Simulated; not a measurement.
Q: Method: scalar-relativistic Kohn-Sham, exchange-only LDA, spin-polarised, spherical densities, finite nucleus; open shells are filled with parallel spins first (spin-orbit coupling, left out, can overturn this in heavy ions); Fermi nuclear charge, rms radius of each element as measured or else 0.836 A^(1/3) + 0.57 fm; computed with a radial shooting solver on a logarithmic mesh with Libxc functionals. Response by self-consistent Sternheimer equations with the Hartree and adiabatic exchange-only LDA kernel, the relativistic mass of each level held fixed and spin-orbit coupling left out. For heavy and open-shell atoms this level of theory can miss by tens of per cent. Rank U+, C, I, Ag, Fr2+, Pb, La, B, K+, Te (NIST ground configurations) by static dipole polarisability, largest first.

A: La 206.3, U+ 81.46, Pb 79.14, Ag 51.30, Te 44.70, I 36.88, B 27.68, Fr2+ 15.05, C 14.87, K+ 5.918 bohr^3.

Timing: 10 timed runs behind this took 0.19 to 2 s of wall time each (median 1.2 s), on one thread (processor not recorded).
